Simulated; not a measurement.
A set of 12 reactions (substitution), with CCSD(T)/CBS values in kJ/mol:

```tsv
reaction	ΔE
`N/C=C(\O)F` + HBr → `O/C(F)=C\Br` + NH₃	-15.1
`CCCCCO` + `CCCCCS` → `CCCCCSCCCCC` + H₂O	-49.5
`S=CCB1C[SiH2]1` + CH₃NH₂ → `CNCC=S` + `B1C[SiH2]1`	71.5
`CB(C)[SiH2]Cl` + `[OH][Ti]([SH])([Cl])[Cl]` → `C[O][Ti]([SH])([Cl])[Cl]` + `CB[SiH2]Cl`	85.0
`C=NCNC` + CH₃NH₂ → `CNCNC` + `C=N`	14.3
`C/C(O)=C\C=S` + `O=CO` → `O=COC=S` + `C=C(C)O`	58.0
`NC(F)S` + NH₃ → `NC(N)S` + H–F	-9.9
`C=CC(=O)O` + `C[SiH2]N` → `C=CN[SiH2]C` + `O=CO`	35.0
`C[SiH2][Al]([CH3])[OH]` + `[CH3][In]([OH])[Cl]` → `C[O][In]([CH3])[Cl]` + `C[SiH2][AlH][OH]`	98.9
`C=C(Br)BC` + HI → `C=C(I)BC` + HBr	-11.1
`C=C[Si](O)(O)S` + `F[Si](F)(F)[SeH]` → `C=C[Se][Si](F)(F)F` + `O[SiH](O)S`	51.9
`N/C=C(/F)S` + CH₃OH → `CO/C(S)=C/N` + H–F	-30.5
```

Isolated molecules relaxed with PBE0-D4/def2-TZVP; ΔE leaves out vibrations. CCSD(T)/CBS is the MP2 limit (def2-TZVPP, def2-QZVPP) plus CCSD(T) − MP2 in def2-TZVPP, frozen cores. This one scheme is used for every species. Double bonds are as drawn, so ΔE can hold a change between cis and trans. DFT in def2-TZVPP. Elements past krypton have def2 core potentials. For Br, I, In, Se, Ti outer-core shells are correlated without core-valence functions, which leaves a few kJ/mol of doubt a bond. Scalar relativity is left out up to krypton. One conformer a species, not always the lowest.

(1) Give the mean, mean absolute and largest difference (level minus CCSD(T)/CBS, kJ/mol) for: PBE-D4, r2SCAN-D4, PBE0-D4, ωB97X-V, ωB97M-V, B2PLYP, r2SCAN, HF/def2-TZVPP, CCSD/def2-TZVPP, HF/def2-QZVPP, MP2/def2-QZVPP, SCS-MP2/def2-QZVPP, HF/CBS(def2), MP2/CBS(def2). (Estimate.)

The largest T1 diagnostic in the set is 0.026, for `[OH][Ti]([SH])([Cl])[Cl]` (customary mark 0.02).

CCSD(T)/CBS is a level of theory with its own doubt, and the functionals carry their triple-zeta basis error, so these figures describe this set and don't rank the functionals.

Answers

(1) Computed: 
```json
{"level": "PBE-D4", "mean": "2.7", "mean absolute": "5.8", "largest": "-12.6"}
{"level": "r2SCAN-D4", "mean": "4.7", "mean absolute": "5.7", "largest": "15.3"}
{"level": "PBE0-D4", "mean": "3.0", "mean absolute": "4.7", "largest": "9.2"}
{"level": "ωB97X-V", "mean": "2.0", "mean absolute": "6.1", "largest": "13.5"}
{"level": "ωB97M-V", "mean": "2.9", "mean absolute": "4.8", "largest": "11.9"}
{"level": "B2PLYP", "mean": "2.6", "mean absolute": "5.6", "largest": "17.7"}
{"level": "r2SCAN", "mean": "5.5", "mean absolute": "6.4", "largest": "16.4"}
{"level": "HF/def2-TZVPP", "mean": "4.9", "mean absolute": "12.7", "largest": "38.6"}
{"level": "CCSD/def2-TZVPP", "mean": "0.9", "mean absolute": "4.1", "largest": "11.7"}
{"level": "HF/def2-QZVPP", "mean": "4.9", "mean absolute": "12.4", "largest": "37.9"}
{"level": "MP2/def2-QZVPP", "mean": "-1.8", "mean absolute": "4.8", "largest": "-8.7"}
{"level": "SCS-MP2/def2-QZVPP", "mean": "-1.4", "mean absolute": "2.0", "largest": "-5.9"}
{"level": "HF/CBS(def2)", "mean": "4.9", "mean absolute": "12.4", "largest": "37.8"}
{"level": "MP2/CBS(def2)", "mean": "-1.6", "mean absolute": "5.6", "largest": "-10.6"}
```

Wall times of runs on species here (2 to 33 atoms): PBE-D4/def2-TZVPP single point (43 runs), 0.2 to 4.5 s each on 2 to 11 threads, plus one NVIDIA H100 GPU for 8 of the runs; r2SCAN-D4/def2-TZVPP single point (43 runs), 0.45 to 8 s each on 2 to 11 threads, plus one NVIDIA H100 GPU for 8 of the runs; B97M-V/def2-TZVPP single point (30 runs), 0.45 to 16 s each on 2 to 11 threads, plus one NVIDIA H100 GPU for 3 of the runs; CCSD(T)/def2-QZVPP single point (8 runs), 0.75 s to 8 min each on 2 threads; PBE0-D4/def2-TZVP relaxation (43 runs), 0.76 s to 2.4 min each on 2 to 11 threads, plus one NVIDIA H100 GPU for 8 of the runs; PBE0-D4/def2-TZVP vibrational analysis (27 runs), 0.8 s to 4.7 min each on 2 to 4 threads. They ran on various AMD EPYC, Arm Neoverse and Intel Xeon processors (where recorded). Some hosts and some GPUs were shared, and the program was a development build.
